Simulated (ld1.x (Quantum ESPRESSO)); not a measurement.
## Building the PAW potential for Si (PW91, non-relativistic).

| Property | Result |
| --- | --- |
| Element | silicon |
| Generator | ld1.x (Quantum ESPRESSO) 7.5 |
| Type | PAW |
| Functional | PW91 |
| Relativity | non-relativistic |
| Frozen core | [He] |
| Valence charge | 12 |
| Reference configuration | 2s2 2p6 3s2 3p2 |
| Partial waves | 2s (bound): rcut 0.85, rcutus 0.90 bohr; 3s (bound): rcut 0.85, rcutus 0.90 bohr; 2p (bound): rcut 0.95, rcutus 1.10 bohr; 3p (bound): rcut 0.95, rcutus 1.10 bohr |
| Local potential | all-electron potential smoothed inside 0.95 bohr (lloc = -1) |
| Core correction | Bessel-smoothed model core inside 0.40 bohr |
| Augmentation charge | BESSEL, radius 0.65 bohr |

Results:

```
Cutoffs needed                            : 110 Ry and 180 Ry (the cutoffs (Ry, on a coarse ladder) from which the occupation-weighted sum of valence levels, in a spherical-Bessel basis at the reference potential, stays within 10 and 1 mRy of its value at 400 Ry)
Ghost test                                : no extra level below or beside the all-electron valence levels (s, p, d, f tested) (spherical-Bessel basis up to 400 Ry, 20 bohr box)
Configuration tests                       : 7 of 7 tests not solved or not reliable; not counted: 2s2 2p6 3s2 3p2.3 (solver errors, printed error -1922 eV); 2s2 2p6 3s1 3p3 (solver errors, printed error -1795 eV); 2s2 2p6 3s2 3p1 (solver errors, printed error -1702 eV); 4 more
Lowest eigenvalue of the overlap operator : 0.13 (p channel)
```

Generation and tests took about 2 s on one core of a shared server CPU.
